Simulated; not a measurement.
All-electron atom: I2+ in [Kr] 4d9.5 5s2 5p3.5 (fractional occupations, a model configuration). Calculated with a radial shooting solver on a logarithmic mesh with Libxc functionals: scalar-relativistic Kohn-Sham, exchange-only PBE, spin-polarised, spherical densities, finite nucleus; open shells are filled with parallel spins first (spin-orbit coupling, left out, can overturn this in heavy ions); Fermi nuclear charge, rms radius 4.75 fm.

Unscreened Slater integrals over Kohn-Sham orbitals (hartree). They are taken over the spin-up orbitals.

integral,value
"F0(5p,5p)",0.41461
"F2(5p,5p)",0.22470
"F0(5p,5s)",0.44487
"G1(5p,5s)",0.29663
"F0(5p,4d)",0.51727
"F2(5p,4d)",0.14591
"G1(5p,4d)",0.045435
"G3(5p,4d)",0.042439
"F0(5s,5s)",0.48528
"F0(5s,4d)",0.59181
"G2(5s,4d)",0.072961
"F0(4d,4d)",0.98959
"F2(4d,4d)",0.50131
"F4(4d,4d)",0.33291

Derived for the open shells (J is the average intra-shell exchange parameter used in DFT+U). 4d: Racah B = F2/49 - 5 F4/441 = 0.006456 hartree, C = 35 F4/441 = 0.02642 hartree, C/B = 4.09, F4/F2 = 0.664, J = (F2 + F4)/14 = 0.05959 hartree. 5p: J = F2/5 = 0.04494 hartree.

Run time: the run behind this took 0.27 s (wall time) on one thread (processor not recorded).
